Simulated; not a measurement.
An input meant for SbI₃⁻ (charge -1, doublet).

```yaml
crystal:
  periodic: [false, false, false]
  atoms:
    - {symbol: Sb, position_ang: [-0.004148, 0.005133, 0.951070]}
    - {symbol: I, position_ang: [2.458316, -0.031202, -0.306099]}
    - {symbol: I, position_ang: [-1.201530, 2.140764, -0.333760]}
    - {symbol: I, position_ang: [-1.252648, -2.114696, -0.311220]}
basis:
  gaussian: {orbitals: def2-mTZVPP, fitting: {mean_field: cc-pVTZ-jkfit}}
total_charge: -1
magnetization: {spin_polarized: true, initial_magnetization: 1}
hamiltonian: {xc: {name: HF}}
correlation: {active_space: {window: {electrons: 6, orbitals: 2}}}
scf: {lower_state_search: off}
output: {forces: true}
```

```sh
$ dft run in.yaml --threads 4 --pin off --events-out ev --progress --plain --max-ram 3916MiB
```

Problem. Predict how the program answers.

Solution. The input was rejected before any iteration.
```
Error: invalid value for `correlation.active_space`: it starts from restricted Hartree–Fock orbitals; set hamiltonian.xc: hf without magnetization.spin_polarized
```

Timing: the run behind this (4 atoms in its input) lasted 0.05 s of wall time on 4 threads of Intel Xeon at 2.6 GHz. The host was shared, so the time is rough. The program was a development build.
